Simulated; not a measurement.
Db1.5+, 103.5 electrons, occupied as [Rn] 5f14 6d(up 1.5, down 1.5) 7s(up 0.25, down 0.25) (fractional occupations, a model configuration). All-electron calculation, scalar-relativistic Kohn-Sham, PBE, spin-polarised, spherical densities, point nucleus. Program: a radial shooting solver on a logarithmic mesh with Libxc functionals.

Normalised radial functions P(r) = r R(r), r in bohr:

r	5f	6d
0.001949	0.0000	0.0001
0.002663	0.0000	0.0002
0.003638	0.0000	0.0004
0.004971	0.0000	0.0010
0.006791	0.0001	0.0021
0.009352	0.0003	0.0047
0.01278	0.0008	0.0099
0.01745	0.0025	0.0203
0.02384	0.0070	0.0392
0.03258	0.0191	0.0701
0.0445	0.0487	0.1115
0.0608	0.1135	0.1489
0.08306	0.2352	0.1464
0.1135	0.4162	0.0619
0.1563	0.5958	-0.1008
0.2135	0.6024	-0.2112
0.2916	0.2728	-0.1132
0.3984	-0.3587	0.1635
0.5443	-0.9581	0.3217
0.7436	-1.1557	0.1212
1.016	-0.9362	-0.3033
1.388	-0.5636	-0.6399
1.896	-0.2588	-0.7231
2.611	-0.0859	-0.5816
3.567	-0.0201	-0.3480
4.873	-0.0028	-0.1459
6.658	-0.0002	-0.0376
9.096	0.0000	-0.0049

5f: eigenvalue -34.877 eV, 1 radial node at r = 0.338 bohr, <r> = 0.899 bohr, 90 % of the charge inside 1.40 bohr. 6d: eigenvalue -13.541 eV, 3 radial nodes at r = 0.129, 0.335, 0.818 bohr, <r> = 2.27 bohr, 90 % of the charge inside 3.49 bohr.

Timing: the calculation behind this took 0.38 s of wall time on one thread (processor not recorded).
